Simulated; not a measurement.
Basis-set extrapolation for CH3AlClFO, SMILES `O[CH2][Al]([F])[Cl]` (PBE0-D4/def2-TZVP geometry, frozen core, the Gaussian-basis code of the program). Multiplicity 1, RHF reference.

```csv
,def2-TZVPP,def2-QZVPP
HF,-915.590752,-915.621094
MP2 correlation,-0.922419,-1.004164
CCSD(T) correlation,-0.987641,not run
```

Energies in hartree. Use E(X) = E(∞) + A·exp(−7.88·√X) for Hartree–Fock and E(X) = E(∞) + B·X^(−2.97) for correlation, with X = 3 and 4, and add CCSD(T) minus MP2 of the smaller set to the MP2 limit.

Task: What is the CCSD(T) energy at the basis-set limit?

Result: HF limit: -915.621094 + (-0.030342) × 0.13774 = -915.62527. MP2 limit: -1.004164 + (-0.081745) × 0.74074 = -1.06472. Higher-order term: -0.987641 − (-0.922419) = -0.06522. Total: -916.75521 hartree, 4.81 eV below CCSD(T)/def2-TZVPP.

Wall times of runs on this molecule (8 atoms): PBE0-D4/def2-TZVPP single point, 4.7 s; PBE0-D4/def2-TZVP vibrational analysis, 2.9 min. They ran on 2 threads of Arm Neoverse V1. The hosts were shared, and the program was a development build.
